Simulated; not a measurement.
Effect of the nuclear size on neutral rutherfordium, [Rn] 5f14 6d2 7s2. All-electron calculation, Dirac Kohn-Sham, BLYP, spin-unpolarised, spherical densities, finite nucleus; open shells fill j = l - 1/2 first; Fermi nuclear charge, rms radius 5.95 fm. Program: a radial shooting solver on a logarithmic mesh with Libxc functionals. The rms radius is varied about that value; shifts are against it.

rms radius (fm)  total energy shift (eV)  density at nucleus (e/bohr^3)  1s1/2 shift (meV)  2s1/2 shift (meV)  6s1/2 shift (meV)  6p1/2 shift (meV)  7s1/2 shift (meV)  6d3/2 shift (meV)  7p1/2 (empty) shift (meV)
5.2507                              -266                      1.893e+07             -98400             -19000              -72.0              -3.69              -5.00               3.18                      0.861
5.5781                              -143                      1.807e+07             -52900             -10200              -38.7              -1.99              -2.69               1.71                      0.463
5.9532                                 0                      1.719e+07              0.000              0.000              0.000              0.000              0.000              0.000                      0.000
6.2985                               134                      1.647e+07              49400               9550               36.1               1.87               2.51              -1.60                     -0.432
7.3343                               544                      1.465e+07             202000              38900                147               7.70               10.2              -6.52                      -1.76

Slopes of the eigenvalues against <r^2> in GHz/fm^2, as finite differences over the two radii next to the reference (eigenvalue slopes, not the field-shift constants of lines): 1s1/2 2890000, 2s1/2 559000, 6s1/2 2110, 6p1/2 109, 7s1/2 147, 6d3/2 -93.5, 7p1/2 (empty) -25.3.

Cost: 5 timed runs behind this took 0.22 s of wall time each, on one thread (processor not recorded).
